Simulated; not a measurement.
Geometry (Å), basis cc-pVTZ:
```xyz
2

Ge     0.00000     0.00000    -1.22905
Br     0.00000     0.00000     1.12370
```

Output of a run of the program:

```
WARN dft: RAYON_NUM_THREADS=1 ignored (pool sized by the plan → 1); use --threads N
Functional definition: PBE
integrals: 0.05 GiB planned
568 factors; integrals over basis functions are off by at most 7.1e-4 eV
mean field: 0.23 GiB planned
mean field evaluation 1: about -126547.4224 eV, gradient 1.2e1 eV
mean field evaluation 2: about -126547.4220 eV, gradient 1.2e1 eV
mean field evaluation 4: about -126547.5985 eV, gradient 6.8e0 eV
mean field evaluation 8: about -126547.8897 eV, gradient 8.0e-2 eV
mean field evaluation 16: about -126547.8897 eV, gradient 7.1e-6 eV
mean field -126547.88971878 eV, -4650.5491699245 hartree, gradient 7.1e-6 eV, S^2 0.753087; 2 other end points of the search recorded, 0 dependent functions left out
28 core orbitals not correlated
reference -126474.57539154 eV, -4647.8549180929 hartree; 6, 5 occupied and 52, 53 virtual orbitals, 568 factors
Total energy: -126485.74431399 eV, -4648.2653684224 hartree
```

### Question
Write an input that produces this run.

### Answer
Several could match; the one computed here: 
Input:
```yaml
crystal:
  periodic: [false, false, false]
  atoms:
    - {symbol: Ge, position_ang: [-0.00000000, -0.00000000, -1.22905116]}
    - {symbol: Br, position_ang: [0.00000000, 0.00000000, 1.12370392]}
basis:
  gaussian:
    orbitals: cc-pVTZ
hamiltonian:
  xc: pbe
magnetization: {spin_polarized: true, initial_magnetization: 1}
correlation: {method: rpa, electrons: outside_noble_gas}
```
